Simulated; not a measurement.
The mean radii <r> (bohr) of the occupied orbitals of an atom or ion are listed with their occupations. Calculated with a radial shooting solver on a logarithmic mesh with Libxc functionals: Dirac Kohn-Sham, PBE, spin-unpolarised, spherical densities, finite nucleus; Fermi nuclear charge, rms radius of each element as measured or else 0.836 A^(1/3) + 0.57 fm.

| orbital | occ. | <r> |
|---|---|---|
| 1s1/2 | 2 | 0.01162 |
| 2s1/2 | 2 | 0.04784 |
| 2p1/2 | 2 | 0.03804 |
| 2p3/2 | 4 | 0.04974 |
| 3s1/2 | 2 | 0.1253 |
| 3p1/2 | 2 | 0.1168 |
| 3p3/2 | 4 | 0.1377 |
| 3d3/2 | 4 | 0.1180 |
| 3d5/2 | 6 | 0.1240 |
| 4s1/2 | 2 | 0.2699 |
| 4p1/2 | 2 | 0.2664 |
| 4p3/2 | 4 | 0.3057 |
| 4d3/2 | 4 | 0.2987 |
| 4d5/2 | 6 | 0.3098 |
| 4f5/2 | 6 | 0.2913 |
| 4f7/2 | 8 | 0.2966 |
| 5s1/2 | 2 | 0.5428 |
| 5p1/2 | 2 | 0.5563 |
| 5p3/2 | 4 | 0.6332 |
| 5d3/2 | 4 | 0.6776 |
| 5d5/2 | 6 | 0.7006 |
| 6s1/2 | 2 | 1.053 |
| 5f5/2 | 6 | 0.8150 |
| 5f7/2 | 1 | 0.8270 |

Name the element and its charge. Open shells, if any, fill j = l - 1/2 first.

Answer. Z = 102, nobelium, charge +15: No15+ in [Hg] 5f7. The 1s radius gives Z: for a bare nucleus <r> = (2 gamma + 1)/(2Z) with gamma = sqrt(1 - (Z/c)^2), 0.01145 bohr for Z = 102, and screening makes it slightly larger (0.01162 here). The occupations add up to 87, and the charge is Z minus that.

Cost: the calculation behind this took 0.19 s (wall time) on one thread (processor not recorded).
